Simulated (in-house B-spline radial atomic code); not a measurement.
Whole-atom quantities along the 85-electron series, configuration [Xe] 4f14 5d10 6s2 6p5. Breit and QED terms are first order and not part of the total energy; the density at the nucleus is averaged over the nuclear charge. Computed with an all-electron radial atomic-structure program (B-spline basis): Dirac-Hartree-Fock, average of the configuration, finite nuclei.

| ion | Z | E/Z² (Eh) | Σ<r²> (bohr²) | n(0)/Z³ (bohr⁻³) | Lamb diamagnetic shielding (ppm) | repulsion over attraction | Breit energy (eV) | self-energy (eV) | vacuum polarisation (eV) | Dirac less non-relativistic energy (Eh) |
| --- | --- | --- | --- | --- | --- | --- | --- | --- | --- | --- |
| At | 85 | -3.1709 | 76.783 | 5.1027 | 12167.6 | 0.14336 | 748.4 | 660.57 | -139.93 | -1642.86 |
| Rn+ | 86 | -3.1911 | 65.191 | 5.2742 | 12405.5 | 0.14227 | 780.4 | 693.18 | -148.97 | -1735.09 |
| Fr2+ | 87 | -3.2114 | 57.346 | 5.5232 | 12646.6 | 0.14111 | 813.48 | 727.24 | -158.72 | -1832.06 |
| Ra3+ | 88 | -3.2317 | 51.453 | 5.7759 | 12890.5 | 0.13992 | 847.65 | 762.83 | -169.06 | -1933.52 |
| Ac4+ | 89 | -3.252 | 46.767 | 6.0862 | 13137.9 | 0.13868 | 882.96 | 800.03 | -180.17 | -2039.98 |
| Th5+ | 90 | ? | ? | ? | ? | ? | ? | ? | ? | ? |
| Pa6+ | 91 | ? | ? | ? | ? | ? | ? | ? | ? | ? |
| U7+ | 92 | -3.3132 | 36.835 | 6.9209 | 13899.6 | 0.13484 | 995.79 | 921.94 | -217.44 | -2388.71 |

Task: Fill in the row of Th5+.

Result: E/Z² (Eh): -3.2724; Σ<r²> (bohr²): 42.905; n(0)/Z³ (bohr⁻³): 6.319; Lamb diamagnetic shielding (ppm): 13387.9; repulsion over attraction: 0.13742; Breit energy (eV): 919.36; self-energy (eV): 838.87; vacuum polarisation (eV): -191.75; Dirac less non-relativistic energy (Eh): -2150.83.

Task: Fill in the row of Pa6+.

Result: E/Z² (Eh): -3.2928; Σ<r²> (bohr²): 39.643; n(0)/Z³ (bohr⁻³): 6.689; Lamb diamagnetic shielding (ppm): 13642.6; repulsion over attraction: 0.13613; Breit energy (eV): 957.02; self-energy (eV): 879.5; vacuum polarisation (eV): -204.41; Dirac less non-relativistic energy (Eh): -2267.58.

Task: With what power of Z does the column «Breit energy (eV)» change over this range?

Result: A fit of the logarithm of its size against log Z from Z = 85 to 92 has slope 3.61.

Run times: 16 timed runs behind this took 0.1 to 2.1 s of wall time each (median 0.76 s), on one thread (processor not recorded).
